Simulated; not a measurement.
All-electron atom: Ac IV in [Hg] 6p4 6d2 (not the ground configuration). All-electron calculation, non-relativistic Kohn-Sham, SCAN, spin-unpolarised, spherical densities, point nucleus; meta-GGA in the generalised Kohn-Sham scheme; relativity is left out, which matters for an element this heavy. Program: a radial shooting solver on a logarithmic mesh with Libxc functionals.

Unscreened Slater integrals over Kohn-Sham orbitals (cm^-1).

\begin{tabular}{lr}
integral & value \\ \hline
F0(6d,6d) & 77847 \\
F2(6d,6d) & 42423 \\
F4(6d,6d) & 28847 \\
F0(6d,6p) & 86666 \\
F2(6d,6p) & 44426 \\
G1(6d,6p) & 51535 \\
G3(6d,6p) & 32674 \\
F0(6d,6s) & 89272 \\
G2(6d,6s) & 34623 \\
F0(6d,5d) & 98186 \\
F2(6d,5d) & 24297 \\
F4(6d,5d) & 10896 \\
G0(6d,5d) & 4657.9 \\
G2(6d,5d) & 6159.3 \\
G4(6d,5d) & 5294.6 \\
F0(6p,6p) & 101120 \\
F2(6p,6p) & 55793 \\
F0(6p,6s) & 106000 \\
G1(6p,6s) & 73049 \\
F0(6p,5d) & 123240 \\
F2(6p,5d) & 40343 \\
G1(6p,5d) & 11123 \\
G3(6p,5d) & 10992 \\
F0(6s,6s) & 111960 \\
F0(6s,5d) & 134190 \\
G2(6s,5d) & 15960 \\
F0(5d,5d) & 207960 \\
F2(5d,5d) & 110660 \\
F4(5d,5d) & 75342 \\
\end{tabular}

Derived for the open shells (J is the average intra-shell exchange parameter used in DFT+U). 6p: J = F2/5 = 11160 cm^-1. 6d: Racah B = F2/49 - 5 F4/441 = 538.7 cm^-1, C = 35 F4/441 = 2289 cm^-1, C/B = 4.25, F4/F2 = 0.680, J = (F2 + F4)/14 = 5091 cm^-1.

Time and hardware: the run behind this needed 0.18 s of wall time on one thread (processor not recorded).
